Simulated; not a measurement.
Consider the cleavage of the Si–Si bond: `FC[SiH2][SiH2]F` + `O[SiH](O)F` → `O[SiH](F)O[SiH2]F` + `FC[SiH3]`.

Isolated molecules relaxed with PBE0-D4/def2-TZVP; ΔE leaves out vibrations. CCSD(T)/CBS is the MP2 limit (def2-TZVPP, def2-QZVPP) plus CCSD(T) − MP2 in def2-TZVPP, frozen cores. This one scheme is used for every species. DFT in def2-TZVPP. B3LYP here is the variant with VWN-RPA as its local correlation; programs differ in this. HSE06 is defined as in plane-wave codes. One conformer a species, not always the lowest.

```tsv
level	ΔE (kJ/mol)	difference from CCSD(T)/CBS
LDA (SPW92)	-113.5	24.1
PBE0-D4	-118.9	18.7
B3LYP-D4	-135.7	1.9
HSE06-D4	-118.7	18.9
BHLYP-D4	-148.0	-10.4
ωB97M-V	-138.5	-0.9
B2PLYP	-141.1	-3.5
PBE0	-119.1	18.5
BHLYP	-148.7	-11.1
LC-ωPBE	-127.1	10.5
RPA@PBE/def2-TZVPP	-138.6	-1.0
CCSD(T)/def2-SVP	-135.4	2.2
CCSD/def2-TZVPP	-142.0	-4.4
SCS-MP2/def2-QZVPP	-149.1	-11.5
HF/CBS(def2)	-167.5	-29.9
CCSD/CBS(def2)	-141.2	-3.6
CCSD(T)/CBS	-137.6	0
```

Question: What do rigid-rotor, harmonic-oscillator terms from PBE0-D4/def2-TZVP frequencies (298.15 K, 1 bar) make of the CCSD(T)/CBS value? (Best estimate.)

Answer: Computed: ΔZPE = -2.9 kJ/mol, ΔH = -141.0 kJ/mol, ΔS = 8 J/(mol·K), ΔG = -143.4 kJ/mol. Modes under 50 cm⁻¹ make the entropy rough.

Largest T1 diagnostic among the species: 0.012.

From BLYP to BHLYP (50 % exact exchange), in def2-TZVPP and without D4, ΔE moves by −19.7 kJ/mol. Leaving LDA and LC-ωPBE aside and taking each functional with its dispersion term where it has one, the values, not all of them listed here, spread over 38.9 kJ/mol, from BHLYP-D4 to PBE-D4. LDA lies −4.3 kJ/mol from PBE without D4. In def2-TZVPP, CCSD(T) changes the Hartree–Fock value by +25.4 kJ/mol (the triples alone add +3.5 kJ/mol) and MP2 by +19.1 kJ/mol.

Wall times of runs on species here (7 to 11 atoms): PBE-D4/def2-TZVPP single point (4 runs), 1.6 to 4.4 s each on 2 to 4 threads; B3LYP-D4/def2-TZVPP single point (4 runs), 2.2 to 8.5 s each on 2 to 4 threads; wB97M-V/def2-TZVPP single point (4 runs), 5.5 to 20 s each on 2 to 4 threads; CCSD(T)/def2-TZVPP single point (4 runs), 2.9 s to 4.9 min each on 2 to 4 threads, plus one NVIDIA H100 GPU for one of the runs. They ran on various AMD EPYC and Arm Neoverse processors (where recorded). Some hosts and some GPUs were shared, so the times are rough. The program was a development build.
